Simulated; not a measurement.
The numbers below are computed, except where a source is named.
Initial-state core-level shifts of the polonium ion Po+ when its valence configuration changes from [Hg] 6p3. Code: a radial shooting solver on a logarithmic mesh with Libxc functionals. Model: Dirac Kohn-Sham, PBE, spin-unpolarised, spherical densities, point nucleus; open shells fill j = l - 1/2 first. Shifts are changes of the shell-averaged eigenvalues in eV (positive: less bound).

| valence | 2s | 4d | 5s | 5p |
|---|---|---|---|---|
| [Xe] 4f13.5 5d10 6s2 6p3.5 | -11.843 | -10.590 | -5.621 | -4.824 |
| [Xe] 4f13 5d10 6s2 6p4 | -23.898 | -21.298 | -11.266 | -9.671 |
| [Xe] 4f13.5 5d10 6s1 6p4.5 | -13.836 | -12.586 | -7.591 | -6.772 |
| [Xe] 4f14 5d10 6p5 | -3.979 | -3.990 | -3.945 | -3.901 |
| [Xe] 4f14 5d9 6s2 6p4 | -7.029 | -6.760 | -6.223 | -5.863 |
| [Xe] 4f12 5d10 6s2 6p5 | -48.633 | -43.057 | -22.623 | -19.428 |
| [Xe] 4f14 5d10 6s1 6p4 | -2.027 | -2.032 | -2.011 | -1.990 |
| [Xe] 4f14 5d8 6s2 6p5 | -14.143 | -13.552 | -12.389 | -11.641 |
| [Xe] 4f14 5d9.5 6p5.5 | -7.410 | -7.288 | -6.974 | -6.748 |

Run times: 10 timed runs behind this took 0.24 to 0.26 s of wall time each (median 0.25 s), on one thread (processor not recorded).
